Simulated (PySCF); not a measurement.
Several structures and their simulated spectra, in scrambled order.

A. `InChI=1S/C5H7ClO/c1-5(2,6)3-4-7/h3H,1-2H3`
B. `C=C/C=C\C=C\CO`
C. `CC(C)(C)CN1N=CC=N1`

Spectrum 1. 1H NMR (500 MHz, computed): δ 3.61 (s, 1H), 1.81 (s, 6H). 13C{1H} NMR (computed): δ 204.1 (C), 73.8 (C), 37.2 (CH), 37.1 (CH3).

Spectrum 2. 1H NMR (500 MHz, computed): δ 7.65 (s, 2H), 4.28 (s, 2H), 0.97 (s, 9H). 13C{1H} NMR (computed): δ 138.3 (CH), 67.1 (CH2), 36.2 (C), 29.3 (CH3).

Spectrum 3. 1H NMR (500 MHz, computed): δ 7.20 (m, 1H), 7.12 (m, 1H), 6.27 (m, 1H), 6.17 (m, 1H), 6.05 (m, 1H), 5.54 (m, 1H), 5.50 (m, 1H), 4.69 (d, 2H), 0.27 (br s, 1H). 13C{1H} NMR (computed): δ 145.7 (CH), 139.7 (CH), 137.1 (CH), 136.7 (CH), 128.3 (CH), 125.5 (CH2), 68.4 (CH2).

How the numbers were obtained: structure optimised with GFN2-xTB, NMR shieldings at PBE0/pcSseg-1/GIAO, in PySCF (equivalent nuclei averaged, single conformer, non-relativistic Hamiltonian, in vacuum).

Chemical shifts δ = σref − σ; 1H, 13C against TMS, all at this level. Where no couplings were computed, multiplicities follow the n + 1 count of equivalent neighbours, and m marks all less simple cases (inequivalent or close neighbours, rings, F or P nearby). Shifts are as computed. Against solution values, carbons near 30 ppm lie about +3 ppm off and those near 130 ppm about +5 ppm; carbons on Cl a further +6 ppm. Of 1211 compounds with measured shifts, 218 miss one by over three times the rms of a fit or turn the order of signals round; such compounds aren't used in these exercises. Carbons bonded to Cl come out too deshielded. OH and NH positions are gas-phase values without hydrogen bonding to other molecules.

**Question.** Match each spectrum to its structure.

**Answer.** 1–A, 2–C, 3–B.

- Spectrum 1 (A): 4 13C signals; δC 73.8 is an allylic fully substituted sp3 carbon bonded to Cl; δC 37.1 is a methyl carbon.
- Spectrum 2 (C): 4 13C signals; δC 67.1 is an sp3 CH2 bonded to N; δC 36.2 is a quaternary sp3 carbon.
- Spectrum 3 (B): 7 13C signals; δC 145.7 is an alkene CH; δC 139.7 is an alkene CH.

Cost: 3 timed runs behind this (PBE0/pcSseg-1 NMR shielding; inputs of 14 to 23 atoms) needed 18 to 61 s of wall time each, on one thread of Arm Neoverse V1 (where recorded). Some hosts were shared with other jobs, which can slow a run.
